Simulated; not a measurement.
Consider the ligand exchange at a B–C bond: `C[SiH2]CB(F)F` + `C=N` → `C=NB(F)F` + `C[SiH2]C`.

Isolated molecules relaxed with PBE0-D4/def2-TZVP; ΔE leaves out vibrations. CBS: MP2 limit from def2 TZ/QZ plus the TZ coupled-cluster correction, frozen cores. This one scheme is used for every species. DFT in def2-TZVPP. B3LYP here is the variant with VWN-RPA as its local correlation; programs differ in this. One conformer a species, not always the lowest.

`C[SiH2]CB(F)F`:

Cartesian coordinates in Å:
```
C -1.227 -1.013 -0.898
Si -0.576 -0.482 0.770
C 0.483 1.078 0.623
B 1.715 0.859 -0.280
F 2.887 0.475 0.202
F 1.653 0.999 -1.598
H -1.844 -1.910 -0.804
H -0.409 -1.236 -1.587
H -1.839 -0.227 -1.346
H 0.247 -1.566 1.373
H -1.704 -0.190 1.697
H 0.782 1.358 1.636
H -0.168 1.855 0.212
```

`C=N`:

```xyz
5

C     0.279    0.083    0.260
N    -0.337   -0.703   -0.510
H     0.035    1.142    0.402
H     1.123   -0.300    0.837
H    -1.100   -0.222   -0.988
```

`C=NB(F)F`:

Z-matrix (Å, degrees):
```
C
N 1 1.246
H 1 1.097 2 123.4
H 1 1.094 2 120.5 3 -180.0
B 2 1.401 1 142.5 3 -0.0
F 5 1.325 2 121.0 1 93.0
F 5 1.325 2 121.0 1 -93.0
```

`C[SiH2]C`:

Z-matrix (Å, degrees):
```
C
Si 1 1.872
H 1 1.093 2 110.9
H 1 1.092 2 111.0 3 120.0
H 1 1.093 2 110.9 3 -120.0
C 2 1.872 1 111.5 3 60.0
H 2 1.491 1 109.5 3 -178.7
H 2 1.491 1 109.5 3 -61.3
H 6 1.092 2 111.0 1 -180.0
H 6 1.093 2 110.9 1 -60.0
H 6 1.093 2 110.9 1 60.0
```

```csv
level,ΔE (kJ/mol),difference from CCSD(T)/CBS
ωB97X-V,-39.9,-2.2
ωB97M-V,-40.3,-2.6
PBE,-46.2,-8.5
PBE0,-44.7,-7.0
B3LYP,-52.1,-14.4
HF/def2-TZVPP,-50.5,-12.8
CCSD/def2-TZVPP,-38.7,-1.0
MP2/def2-QZVPP,-39.2,-1.5
HF/CBS(def2),-50.8,-13.1
MP2/CBS(def2),-39.3,-1.6
CCSD(T)/CBS,-37.7,0
```

Largest T1 diagnostic among the species: 0.013.

The D4 term adds +3.7 kJ/mol with B3LYP and +2.2 kJ/mol with PBE0; it sums over pairs of atoms, weighted by their polarisabilities, and B3LYP, whose exchange is more repulsive, gets the larger term. In def2-TZVPP, CCSD(T) changes the Hartree–Fock value by +13.3 kJ/mol (the triples alone add +1.5 kJ/mol) and MP2 changes it by +11.7 kJ/mol.

CCSD(T)/CBS has its own doubt, a few kJ/mol and more with outer-core shells, so smaller differences from it don't rank the levels.

Wall-clock times of runs on species here (5 to 13 atoms): PBE0-D4/def2-TZVPP single point (4 runs), 0.8 to 3.6 s each on 2 threads, plus one NVIDIA H100 GPU for one of the runs; B97M-V/def2-TZVPP single point (3 runs), 3.2 to 8 s each on 2 threads; PBE0-D4/def2-TZVP relaxation (4 runs), 8.5 to 28 s each on 2 threads, plus one NVIDIA H100 GPU for one of the runs; PBE0-D4/def2-TZVP vibrational analysis (3 runs), 11 to 87 s each on 2 threads. They ran on AMD EPYC 7R13 or Arm Neoverse V2 (where recorded). Some hosts and some GPUs were shared with other jobs. The program was a development build.
